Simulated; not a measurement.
System: H3BO, charge 0, singlet.
wB97X-D3(BJ)/def2-SVP geometry of the saddle point between H2BOH and HBO + H2:
```xyz
5

B     -0.5849    -0.0373     0.1585
O      0.6268     0.2826    -0.1118
H     -0.6659    -1.4504    -0.1562
H     -1.6436     0.3777     0.5607
H      0.2196    -1.0014    -0.3023
```

Hartree-Fock and CCSD(T) correlation energies in hartree. UHF or UKS for unpaired electrons; spin-orbit terms are left out. Correlated methods leave the cores frozen. No relativity.

```csv
basis,X,E(HF),"E(corr, CCSD(T))"
cc-pVTZ,3,-101.24671,-0.40424
cc-pVQZ,4,-101.25483,-0.42856
cc-pV5Z,5,-101.25678,withheld
```

Fit E(corr) = E∞ + A/X³ to X = 3 and 4, predict X = 5, and compare with the run.

A = (-0.40424 - (-0.42856))/(1/27 - 1/64) = 1.1358; E∞ = -0.42856 - A/64 = -0.44631; at X = 5, E∞ + A/125 = -0.43722. The run gave -0.43677, 0.45 mEh above the prediction. The same form on X = 4 and 5 gives E∞ = -0.44538, 0.92 mEh above the first estimate.
